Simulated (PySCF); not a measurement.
B(H)3(CO) anion (CH3BO), SMILES B.[C-]#[O+] (of its parts, which are bonded in the computed structure), charge -1, multiplicity 2. Geometry optimised at B3LYP-D3(BJ)/def2-SVPD. The multiplicity is an assumed one; other spin states were not compared. The isomer is the one that the SMILES or the coordinates give; other isomers of the formula were not compared.

The numbers are results of B3LYP-D3(BJ)/def2-SVPD run with PySCF, not measurements.

Harmonic wavenumbers (cm⁻¹): 84, 386, 713, 778, 839, 1080, 1126, 1131, 1821, 2277, 2335, 2343. Rotational constants (GHz): 77.52, 8.952, 8.576; symmetry number 1.

Question: Work out the zero-point energy and the ideal-gas rigid-rotor harmonic-oscillator thermochemistry at 298.15 K and 1 atm.

Answer: ZPE = ½ Σ hcν = ½ × 14914 cm⁻¹ = 21.32 kcal/mol. H − E(el) = 24.58 kcal/mol. Entropy in cal/(mol K): translation 37.12, rotation 21.52, vibration 5.69, spin 1.38, total 65.71. G − E(el) = 4.99 kcal/mol. Cp = 14.33 cal/(mol K). Modes under 150 cm⁻¹ make the vibrational entropy uncertain.
